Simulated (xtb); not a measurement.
The aim was a calculation of BI2, doublet, geometry from GFN2-xTB with GFN2-xTB run with xtb.

The xtb input:
```
$ xtb mol.xyz --gfn 2 --chrg 0 --uhf 1 --json

# file mol.xyz
3
I    -1.86137981   -0.09949148    0.05566904
B    -0.02702252    0.88062837    0.01245938
I     1.86392910    0.01641334   -0.05684445
```

The log (banner, timings and long lists left out):

```
########################################################################
[ERROR] Program stopped due to fatal error
-2- reading geometry input 'mol.xyz' failed
-1- Error: Atom number missmatch in xyz file
 --> mol.xyz:1:1
  |
1 | 3
  | ^ found 2 atoms in input
  |
########################################################################
```

**Question.** Why isn't this the intended calculation, and what should change?

**Answer.** The XYZ file lacks its comment line. The program stops before any SCF cycle: `-1- Error: Atom number missmatch in xyz file`. Mend: add the second line.
```diff
 3
+
```
The mended run converges to -8.82423 Eh.
